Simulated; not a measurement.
The numbers below are computed, except where a source is named.
All-electron atom: Fm3+ in [Xe] 4f14 5d10 5f11 6s1.75 6p6 6d0.25 (fractional occupations, a model configuration).

Level of theory: scalar-relativistic Kohn-Sham, MS2 meta-GGA, spin-polarised, spherical densities, finite nucleus; open shells are filled with parallel spins first (spin-orbit coupling, left out, can overturn this in heavy ions); meta-GGA in the generalised Kohn-Sham scheme; Fermi nuclear charge, rms radius 5.89 fm (estimated from 0.836 A^(1/3) + 0.57 fm) (a radial shooting solver on a logarithmic mesh with Libxc functionals).

Energy parts (hartree):
total: -34689.9973
kinetic: 42388.9455
electron-nucleus: -89180.6134
Hartree: 12648.8484
exchange-correlation: -547.1778

Orbitals (lengths in bohr, moments of r in powers of bohr; r(90%) holds 90 % of the orbital's charge):
| orbital | occ. | eigenvalue (hartree) | r(90%) | <r> | <r^4> | <r^2> |
|---|---|---|---|---|---|---|
| 1s up | 1 | -5243.041 | 0.0224 | 0.01200 | 1.239e-07 | 0.0002049 |
| 1s down | 1 | -5243.040 | 0.0224 | 0.01200 | 1.239e-07 | 0.0002049 |
| 2s up | 1 | -1014.627 | 0.0789 | 0.05029 | 0.00001621 | 0.003024 |
| 2s down | 1 | -1014.625 | 0.0789 | 0.05029 | 0.00001621 | 0.003024 |
| 2p up | 3 | -815.4961 | 0.0789 | 0.04811 | 0.00001625 | 0.002844 |
| 2p down | 3 | -815.4945 | 0.0789 | 0.04811 | 0.00001625 | 0.002844 |
| 3s up | 1 | -263.8831 | 0.191 | 0.1301 | 0.0005696 | 0.01940 |
| 3s down | 1 | -263.8708 | 0.191 | 0.1301 | 0.0005695 | 0.01940 |
| 3p up | 3 | -209.5750 | 0.204 | 0.1363 | 0.0007306 | 0.02160 |
| 3p down | 3 | -209.5599 | 0.204 | 0.1363 | 0.0007306 | 0.02160 |
| 3d up | 5 | -168.3848 | 0.193 | 0.1247 | 0.0005726 | 0.01815 |
| 3d down | 5 | -168.3712 | 0.193 | 0.1247 | 0.0005725 | 0.01815 |
| 4s up | 1 | -71.35907 | 0.399 | 0.2792 | 0.01102 | 0.08795 |
| 4s down | 1 | -71.35086 | 0.399 | 0.2793 | 0.01102 | 0.08796 |
| 4p up | 3 | -53.66225 | 0.439 | 0.3044 | 0.01604 | 0.1052 |
| 4p down | 3 | -53.65513 | 0.439 | 0.3044 | 0.01603 | 0.1052 |
| 4d up | 5 | -37.92431 | 0.464 | 0.3148 | 0.01974 | 0.1138 |
| 4d down | 5 | -37.91377 | 0.464 | 0.3147 | 0.01972 | 0.1138 |
| 4f up | 7 | -22.04587 | 0.467 | 0.3047 | 0.02010 | 0.1078 |
| 4f down | 7 | -22.02758 | 0.467 | 0.3047 | 0.02006 | 0.1078 |
| 5s up | 1 | -17.26403 | 0.799 | 0.5676 | 0.1803 | 0.3598 |
| 5s down | 1 | -17.21198 | 0.798 | 0.5671 | 0.1797 | 0.3592 |
| 5p up | 3 | -11.62615 | 0.912 | 0.6432 | 0.3052 | 0.4639 |
| 5p down | 3 | -11.56202 | 0.911 | 0.6425 | 0.3041 | 0.4630 |
| 5d up | 5 | -6.24679 | 1.08 | 0.7417 | 0.5832 | 0.6241 |
| 5d down | 5 | -6.17236 | 1.07 | 0.7410 | 0.5824 | 0.6233 |
| 5f up | 7 | -1.35193 | 1.66 | 1.051 | 3.504 | 1.331 |
| 5f down | 4 | -1.27718 | 1.68 | 1.061 | 3.735 | 1.361 |
| 6s up | 1 | -3.33812 | 1.75 | 1.237 | 4.163 | 1.707 |
| 6s down | 0.75 | -3.27156 | 1.76 | 1.241 | 4.235 | 1.720 |
| 6p up | 3 | -2.00275 | 2.21 | 1.539 | 10.39 | 2.656 |
| 6p down | 3 | -1.95107 | 2.23 | 1.550 | 10.73 | 2.695 |
| 6d up | 0.25 | -0.89245 | 3.35 | 2.260 | 53.44 | 5.812 |
| 6d down | 0 | -0.86230 | 3.40 | 2.290 | 56.21 | 5.963 |

The highest occupied level is 6d up at -24.285 eV. Summed over all electrons, <r^2> = 48.83 bohr^2, which gives a Langevin (diamagnetic) susceptibility term of -38.7 x 10^-6 cm^3/mol. The spin density at the nucleus is 833.6 e/bohr^3 (1s 2.7, 2s -1.1, 3s -19.9, 4s 20.7, 5s -43.3, 6s 874.5). The electron density at the nucleus is 1.367e+07 e/bohr^3 (large components only).

Cost: the calculation behind this needed 0.42 s (wall time) on one thread of Arm Neoverse N1. The host was shared, so the time is rough.
